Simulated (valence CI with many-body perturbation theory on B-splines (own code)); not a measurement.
Lr21+: key properties

Computed by valence CI with perturbative core correlation (CI+MBPT): four valence electrons over a frozen Dirac-Fock core [Xe] 4f14 5d10, radial functions for each j: 7 s, 7 p, 7 d, 7 f, 4 g, 2 h, with the one-electron correlation potential Σ1, the two-electron term Σ2, the three-electron term Σ3, Breit, model QED; selected CI, second order for the rest, scaled by the run's own slope (own B-spline code, finite nucleus).

No measured spectrum was set against this ion. As an estimate, terms of the open shell hold to a few per cent of their energy, and close levels can change places; configurations with another count of f electrons can be misplaced by thousands of cm⁻¹.

Levels are named by their leading jj configuration (3d3/2^4 stands for four electrons in 3d with j = 3/2), which in mixed levels can hold well under half, so a name can repeat and another be missing.

Rates and lifetimes use the calculated energies. Strong lines usually hold to 10 to 20 %, long lifetimes can be off by a factor of two.

Question: What is the ground level?

Answer: (5f5/2^2 6s^2) J=4, composition 82 % 5f²6s² ³H + 16 % 5f²6s² ¹G, g = 0.836.

Question: Where does the other parity begin?

Answer: At (5f5/2^3 6s) J=4, 111890 cm⁻¹.

Question: Name the longest-lived excited levels whose lifetime is computed, and their main decay.

Answer: (5f5/2^2 6s^2) J=2 at 11535 cm⁻¹ lives 909 s, mostly by E2 to (5f5/2^2 6s^2) J=4; (5f5/2^2 6s^2) J=0 at 44441 cm⁻¹ lives 1.27 s, mostly by E2 to (5f5/2^2 6s^2) J=2; (5f5/2^2 5f7/2 6s) J=8 at 170610 cm⁻¹ lives 22.9 ms, mostly by M1 to (5f5/2^2 5f7/2 6s) J=7.

Question: Among levels below 382980 cm⁻¹, which E1 lines absorb most strongly from the ground level?

Answer: to (5f5/2^2 6s 6p1/2) J=5 at 35.96 nm, f = 0.0819; to (5f5/2^2 6s 6p1/2) J=4 at 34.43 nm, f = 0.0537; to (5f5/2^2 6s 6p1/2) J=3 at 35.01 nm, f = 0.0354.

Question: What is the ionisation energy?

Answer: 469.25 eV; NIST lists 487 ± 25 eV (theoretical).

The run behind this took 7.3 min of wall time on one thread of Intel Xeon at 2.3 GHz. The host was shared with other jobs.
